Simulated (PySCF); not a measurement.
Input for PySCF:
```python
from pyscf import gto, scf, solvent

mol = gto.Mole()
mol.atom = '''
    N    -1.612727   -0.947604   -0.382047
    Ge   -0.033708   -0.227824    0.069582
    N     1.322658   -1.419832   -0.069256
    F    -0.156607    0.058476    1.796076
    Cl    0.270896    1.669087   -0.798514
    H    -1.594720   -1.858378   -0.812496
    H    -2.311836   -0.364423   -0.814460
    H     1.840205   -1.551649    0.789885
    H     1.979728   -1.263893   -0.820388
'''
mol.basis = '6-31g'
mol.charge = 0
mol.spin = 0
mol.verbose = 4
mol.build()

mf = scf.RHF(mol)
mf = mf.PCM()
mf.with_solvent.method = 'IEF-PCM'
mf.with_solvent.eps = 7.4257
mf.with_solvent.vdw_scale = 1.4
mf.kernel()
mf.analyze()
```

Problem. What is the computed nuclear repulsion energy (HF/6-31G, IEF-PCM(tetrahydrofuran) run with PySCF)?

Solution. 515.5519 Eh

Problem. Estimate the dipole moment that HF/6-31G, IEF-PCM(tetrahydrofuran) returns for this input.

Solution. 4.29 D

Problem. What total energy does HF/6-31G, IEF-PCM(tetrahydrofuran) give?

Solution. -2745.2173 Eh

Problem. Give the number of basis functions at the level HF/6-31G, IEF-PCM(tetrahydrofuran).

Solution. 75

Problem. What is the computed HOMO energy (HF/6-31G, IEF-PCM(tetrahydrofuran))?

Solution. -11.71 eV
